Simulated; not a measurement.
Q: Coulomb parameter of the 3d shell of the zinc ion Zn+ in the model configuration [Ar] 3d8 4s1 4p2, as a second difference U = [E(n + 0.5) + E(n - 0.5) - 2 E(n)] / (0.5)^2 with all orbitals relaxed. "Bare": the charge of the atom changes with n. "Screened": the 4p shell takes up the change at fixed total charge, which measures U(3d,3d) + U(4p,4p) - 2 U(3d,4p). Calculated with a radial shooting solver on a logarithmic mesh with Libxc functionals: scalar-relativistic Kohn-Sham, r2SCAN, spin-unpolarised, spherical densities, finite nucleus; meta-GGA in the generalised Kohn-Sham scheme; Fermi nuclear charge, rms radius 3.9283 fm. Estimate both.

A: U(bare) = 18.964 eV, U(screened by 4p) = 7.473 eV, against the Slater integral F0(3d,3d) = 31.805 eV with frozen orbitals.

Timing: 5 timed runs behind this took 0.06 to 0.07 s of wall time each (median 0.06 s), on one thread (processor not recorded).
